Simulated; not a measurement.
Reactions of `[OH][Nb]([OH])([OH])([OH])[Cl]`.

Gas-phase electronic energies from the program, PBE0-D4/def2-TZVP geometries. CBS: MP2 limit from def2 TZ/QZ plus the TZ coupled-cluster correction, frozen cores. This one scheme is used for every species. DFT in def2-TZVPP. def2 core potentials past Kr. For Ga, Nb outer-core shells are correlated without core-valence functions, which leaves a few kJ/mol of doubt a bond. Scalar relativity is left out up to krypton. One conformer a species, not always the lowest.

| reaction | r2SCAN-D4 (eV) | CCSD(T)/def2-SVP (eV) | LDA (SPW92) (eV) |
| --- | --- | --- | --- |
| `[OH][Nb]([OH])([OH])([OH])[Cl]` + `[F][GaH][Cl]` → `[OH][Nb]([OH])([OH])([OH])[F]` + `[Cl][GaH][Cl]` | -0.41 | -0.46 | -0.38 |
| `[OH][Nb]([OH])([OH])([OH])[Cl]` + `Cl[SiH]1[SiH2]S1` → `[OH][Nb]([OH])([OH])([Cl])[Cl]` + `O[SiH]1[SiH2]S1` | -0.07 | 0.04 | -0.05 |
| `[OH][Nb]([OH])([OH])([OH])[Cl]` + `CNC` → `C[N](C)[Nb]([OH])([OH])([OH])[OH]` + HCl | 0.88 | 0.63 | 0.80 |
| `[OH][Nb]([OH])([OH])([OH])[Cl]` + H–F → `[OH][Nb]([OH])([OH])([OH])[F]` + HCl | -0.13 | -0.26 | -0.07 |
| `[OH][Nb]([OH])([OH])([OH])[Cl]` + HCl → `[OH][Nb]([OH])([OH])([Cl])[Cl]` + H₂O | -0.06 | 0.06 | -0.02 |

**Question.** Give the CCSD(T)/CBS values in the same order. (Estimate.)

**Answer.** Computed: -0.38, -0.07, 0.75, -0.02, -0.10 eV.

Largest T1 diagnostic: 0.021, for `[OH][Nb]([OH])([OH])([OH])[Cl]`.

Wall times of runs on species here (2 to 18 atoms): CCSD(T)/def2-SVP single point (12 runs), 0.1 to 28 s each on 2 to 4 threads, plus one NVIDIA H100 GPU for one of the runs; PBE0-D4/def2-TZVP vibrational analysis (11 runs), 0.8 s to 3.6 min each on 2 to 4 threads. They ran on various AMD EPYC, Arm Neoverse and Intel Xeon processors (where recorded). Some hosts and some GPUs were shared, and the program was a development build.
